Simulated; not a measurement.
`CO[Si](N)(F)[SiH3]` and `CO[SiH](N)F` differ in one atom or group.

PBE0-D4/def2-TZVP geometries, multiplicity 1. Each molecule was computed in one conformer, which needn't be the lowest.

| property | `CO[Si](N)(F)[SiH3]` |
| --- | --- |
| size of the dipole moment (B3LYP/def2-TZVPP) / D | 2.33 |
| LUMO energy (ωB97M-V/def2-TZVPP) / eV | 1.94 |
| LUMO energy (B3LYP/def2-TZVPP) / eV | 0.10 |
| HOMO–LUMO gap (ωB97M-V/def2-TZVPP) / eV | 11.67 |
| LUMO energy (PBE0/def2-TZVPP) / eV | 0.32 |
| LUMO energy (PBE/def2-TZVPP) / eV | -0.53 |

(1) What does the change do to each property? (Estimate.)

## Answers

(1) Computed: 
```csv
property,`CO[SiH](N)F`,shift
size of the dipole moment (B3LYP/def2-TZVPP) / D,0.82,-1.51
LUMO energy (ωB97M-V/def2-TZVPP) / eV,2.39,0.45
LUMO energy (B3LYP/def2-TZVPP) / eV,0.64,0.54
HOMO–LUMO gap (ωB97M-V/def2-TZVPP) / eV,12.74,1.07
LUMO energy (PBE0/def2-TZVPP) / eV,0.99,0.67
LUMO energy (PBE/def2-TZVPP) / eV,0.15,0.68
```

With PBE0 the HOMO falls by 0.38 eV and the LUMO rises by 0.67 eV, so the gap widens by about 1.05 eV. PBE moves the HOMO by -0.18 eV and ωB97M-V by -0.62 eV. Dipoles are sizes alone; their direction can turn.

B3LYP here is the variant with VWN-RPA as its local correlation; programs differ in this.

Positive LUMOs are unbound, so they and the gaps depend on the basis.

Wall times of runs on species here (11 to 14 atoms): PBE0-D4/def2-TZVPP single point (2 runs), 1.5 to 3.3 s each on 2 to 4 threads, plus one NVIDIA H100 GPU for one of the runs; PBE0-D4/def2-TZVP vibrational analysis, 87 s on 4 threads. The processor was AMD EPYC 7R13 (where recorded). Some hosts and some GPUs were shared with other jobs. The program was a development build.
